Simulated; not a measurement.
Polarisabilities and homonuclear dispersion coefficients (atomic units). Code: a radial shooting solver on a logarithmic mesh with Libxc functionals. Model: scalar-relativistic Kohn-Sham, LDA (Slater exchange, Perdew-Wang correlation), spin-polarised, spherical densities, finite nucleus; open shells are filled with parallel spins first (spin-orbit coupling, left out, can overturn this in heavy ions); Fermi nuclear charge, rms radius of each element as measured or else 0.836 A^(1/3) + 0.57 fm. Response by self-consistent Sternheimer equations with the Hartree and adiabatic LDA kernel, the relativistic mass of each level held fixed and spin-orbit coupling left out. For heavy and open-shell atoms this level of theory can miss by tens of per cent. "Uncoupled" leaves out the induced potential. Quadrupole and octupole values are given only where no p, d or f shell is open.

| species | configuration | alpha1 (bohr^3) | alpha1, uncoupled | alpha2 (bohr^5) | alpha3 (bohr^7) | C6 | C8 | recommended alpha1 |
|---|---|---|---|---|---|---|---|---|
| Ho | [Xe] 4f11 6s2 | 140.1 | 272.5 | - | - | 1999 | - | 165 +/- 10 |
| Ba+ | [Xe] 6s1 | 110.6 | 146.4 | 6257 | 31530 | 1150 | 128600 | - |
| Th | [Rn] 6d2 7s2 | 142.9 | 197.5 | - | - | 2565 | - | 217 +/- 54 |
| Md3+ | [Rn] 5f12 | 6.555 | 14.44 | - | - | 45.76 | - | - |
| Xe | [Xe] | 28.73 | 47.46 | 228.8 | 3847 | 306.5 | 12740 | 27.32 +/- 0.2 |
| Gd3+ | [Xe] 4f7 | 5.786 | 10.86 | - | - | 32.34 | - | - |

Recommended values: Schwerdtfeger and Nagle, table of static dipole polarisabilities (2023 update), measured or computed.

Cost: 6 timed runs behind this took 1.1 to 4 s of wall time each (median 1.4 s), on one thread (processor not recorded).
